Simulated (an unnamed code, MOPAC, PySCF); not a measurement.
titanyl phthalocyanine, neutral singlet in the gas phase. The multiplicity was assumed; other spin states weren't computed.

Z-matrix (Å, degrees):
```
Ti
O 1 1.6138
N 1 2.0913 2 107.49
C 3 1.3847 1 124.65 2 82.03
N 4 1.3300 3 127.43 1 17.22
C 5 1.3300 4 124.52 3 2.15
N 6 1.3847 5 127.43 4 -2.15
C 7 1.3847 6 109.12 5 176.61
N 8 1.3300 7 127.43 6 -176.61
C 9 1.3300 8 124.52 7 2.15
C 3 1.3847 4 109.12 5 -176.61
N 11 1.3300 3 127.43 4 176.61
C 12 1.3300 11 124.52 3 -2.15
N 13 1.3847 12 127.43 11 2.15
C 14 1.3847 13 109.12 12 -176.61
N 15 1.3300 14 127.43 13 176.61
C 16 1.3300 15 124.52 14 -2.15
N 17 1.3847 16 127.43 15 2.15
C 10 1.4634 9 123.75 8 175.50
C 19 1.4022 10 132.20 9 1.99
H 20 1.0996 19 120.41 10 0.64
C 20 1.4028 21 121.97 19 -179.84
H 22 1.1005 20 119.60 21 0.23
C 22 1.4150 23 119.18 20 180.00
H 24 1.1005 22 119.18 23 0.00
C 24 1.4028 25 119.60 22 180.00
H 26 1.0996 24 121.97 25 -0.23
C 26 1.4022 27 120.41 24 -179.84
C 11 1.4634 12 123.75 13 175.50
C 29 1.4022 11 132.20 12 1.99
H 30 1.0996 29 120.41 11 0.64
C 30 1.4028 31 121.97 29 -179.84
H 32 1.1005 30 119.60 31 0.23
C 32 1.4150 33 119.18 30 180.00
H 34 1.1005 32 119.18 33 0.00
C 34 1.4028 35 119.60 32 180.00
H 36 1.0996 34 121.97 35 -0.23
C 36 1.4022 37 120.41 34 -179.84
C 13 1.4634 12 123.75 11 -175.50
C 39 1.4022 13 132.20 12 -1.99
H 40 1.0996 39 120.41 13 -0.64
C 40 1.4028 41 121.97 39 179.84
H 42 1.1005 40 119.60 41 -0.23
C 42 1.4150 43 119.18 40 -180.00
H 44 1.1005 42 119.18 43 0.00
C 44 1.4028 45 119.60 42 -180.00
H 46 1.0996 44 121.97 45 0.23
C 46 1.4022 47 120.41 44 179.84
C 6 1.4634 5 123.75 4 175.50
C 49 1.4022 6 132.20 5 1.99
H 50 1.0996 49 120.41 6 0.64
C 50 1.4028 51 121.97 49 -179.84
H 52 1.1005 50 119.60 51 0.23
C 52 1.4150 53 119.18 50 180.00
H 54 1.1005 52 119.18 53 0.00
C 54 1.4028 55 119.60 52 180.00
H 56 1.0996 54 121.97 55 -0.23
C 56 1.4022 57 120.41 54 -179.84
```
Charge 0, multiplicity 1.

All levels are single points at this geometry (PBE-D3(BJ)/def2-SVP); Pople sets use spherical d functions. Orbital energies aren't observables, and empty levels follow the basis.

PBE0-D3(BJ)/def2-SVP in the unnamed code gives dipole (D) = 3.09.

**Question.** Estimate the dipole (D) from each of these levels: B3LYP-D3(BJ)/def2-SVP in the unnamed code; PBE-D3(BJ)/def2-SVP in the unnamed code; HF/STO-3G in PySCF; PM6 in MOPAC; PM7 in MOPAC.

**Answer.** 
| level | dipole (D) |
|---|---|
| B3LYP-D3(BJ)/def2-SVP in the unnamed code | 3.04 |
| PBE-D3(BJ)/def2-SVP in the unnamed code | 2.83 |
| HF/STO-3G in PySCF | 3.66 |
| PM6 in MOPAC | 4.37 |
| PM7 in MOPAC | 4.24 |
